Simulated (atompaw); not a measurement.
# LDA (PW92) PAW (atompaw) dataset for caesium (Cs), scalar-relativistic all-electron reference.

- Element: caesium (Cs)
- Generator: atompaw 4.2.0.5
- Type: PAW
- Functional: LDA (PW92)
- Relativity: scalar-relativistic
- Frozen core: [Xe]
- Valence charge: 1
- Reference configuration: 5d0 6s1 6p0
- Partial waves: 6s (bound): rc 3.00 bohr; 6s channel at 0.6 Ry: rc 3.00 bohr; 6p (bound, empty): rc 3.00 bohr; 6p channel at 0.35 Ry: rc 3.00 bohr; 5d (bound, empty): rc 3.00 bohr; 5d channel at 0.45 Ry: rc 3.00 bohr
- Local potential: troulliermartins scheme with l = 3 at 0 Ry, radius 2.95 bohr
- Core correction: smooth core density matched at 2.95 bohr
- Augmentation charge: gaussian compensation charge, radius 2.30 bohr; PAW radius 3.00 bohr; waves and projectors: custom rrkj gramschmidtortho

Q: Does this generation succeed?

A: No. atompaw 4.2.0.5 stopped with "atompaw: The overlap operator has at least one negative eigenvalue!": the overlap operator built from these waves and projectors is not positive definite.

Cost: the atompaw run behind this lasted 8.1 s of wall time on one thread (processor not recorded).
